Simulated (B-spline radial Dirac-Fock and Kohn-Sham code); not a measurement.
# Th⁴⁺: photoemission with 2400 eV photons

System: Th⁴⁺, [Xe] 4f14 5d10 6s2 6p6.

Level of theory: independent-particle photoionisation in a Dirac-Hartree-Slater potential with a Latter tail, all multipoles, thresholds from Dirac-Fock ΔSCF; a radial atomic solver. The asymmetry parameter β is from the dipole term alone. Kinetic energies are from the vacuum level.

```tsv
subshell	electrons	binding (eV)	kinetic (eV)	σ (kb)	β
4s	2	1380.3	1019.7	15.7	1.71
4p1/2	2	1221.6	1178.4	17.7	1.42
4p3/2	4	1017.8	1382.2	53.3	1.39
4d3/2	4	762.9	1637.1	70.0	1.16
4d5/2	6	725.3	1674.7	?	?
4f5/2	6	388.8	2011.2	61.2	1.07
4f7/2	8	379.6	2020.4	76.9	1.06
5s	2	342.1	2057.9	4.66	1.76
5p1/2	2	279.4	2120.6	4.96	1.64
5p3/2	4	233.1	2166.9	12.9	1.56
5d3/2	4	137.8	2262.2	12.7	1.33
5d5/2	6	130.9	2269.1	17.9	1.40
6s	2	87.23	2312.8	1.05	1.77
6p1/2	2	66.48	2333.5	0.991	1.67
6p3/2	4	57.66	2342.3	2.46	1.59
```

Q: What are σ and β for 4d5/2?

A: σ = 100 kb, the largest of all subshells and 22 % of the total, and β = 1.28.

Run: 12 s of CPU time on 1 thread of Neoverse-N1 (shared host), peak memory 0.49 GiB.

Values without a named source are computed, but for edge energies of neutral atoms, which are taken from tables.
